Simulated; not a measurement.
Task: Coulomb parameter of the 5d shell of neutral iridium in the model configuration [Xe] 4f14 5d8 6s1, as a second difference U = [E(n + 0.5) + E(n - 0.5) - 2 E(n)] / (0.5)^2 with all orbitals relaxed. "Bare": the charge of the atom changes with n. "Screened": the 6s shell takes up the change at fixed total charge, which measures U(5d,5d) + U(6s,6s) - 2 U(5d,6s). All-electron calculation, scalar-relativistic Kohn-Sham, r2SCAN, spin-unpolarised, spherical densities, finite nucleus; meta-GGA in the generalised Kohn-Sham scheme; Fermi nuclear charge, rms radius 5.4032 fm. Program: a radial shooting solver on a logarithmic mesh with Libxc functionals. Estimate both.

Result: U(bare) = 8.966 eV, U(screened by 6s) = 0.740 eV, against the Slater integral F0(5d,5d) = 14.012 eV with frozen orbitals. The step up makes a negative ion, whose loosely bound charge lowers the bare value.

Run times: 5 timed runs behind this needed 0.14 to 0.16 s of wall time each (median 0.15 s), on one thread (processor not recorded).
